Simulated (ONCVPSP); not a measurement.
# Cr: excitation energies, all-electron against ONCV

| Quantity | Value |
| --- | --- |
| Element | Cr (Z = 24) |
| Generator | ONCVPSP 4.0.1 |
| Type | optimised norm-conserving Vanderbilt (ONCV) |
| Functional | PW91 |
| Relativity | fully relativistic |
| Frozen core | [Ne] |
| Valence charge | 14 |
| Reference configuration | 3s2 3p6 3d5 4s0.5 (charge +0.5) |
| Partial waves | 3s+4s: rc 1.45 bohr, ncon 4, nbas 8, qcut 8.2 1/bohr, 2 projectors; 3p: rc 1.30 bohr, ncon 3, nbas 5, qcut 8.5 1/bohr, 3 projectors, debl 3.3 Ha; 3d: rc 1.45 bohr, ncon 5, nbas 9, qcut 12.2 1/bohr, 1 projector |
| Local potential | polynomial inside 1.25 bohr (lpopt 5, dvloc0 0 Ha) |
| Core correction | Teter function fitted to the true core (icmod 2), fcfact 0.7 |

Open shells are filled in proportion to 2j + 1.

Energies are relative to the spin-unpolarised reference configuration 3s2 3p6 3d5 4s0.5; without spin polarisation the order of configurations can differ from experiment. Not all tests gave a result: 1 of 4 tests not solved or not reliable.

```
valence configuration  charge  ΔE all-electron (eV)  error AE − PS (meV)
      3s2 3p6 3d5 4s1       0                -2.728                 -0.3
      3s2 3p6 3d5 4s0      +1                 4.208                 +0.4
      3s2 3p6 3d4 4s0      +2                20.334                 -2.4
```

Timing: the ONCVPSP run behind this took 7 s (wall time) on one thread (processor not recorded).
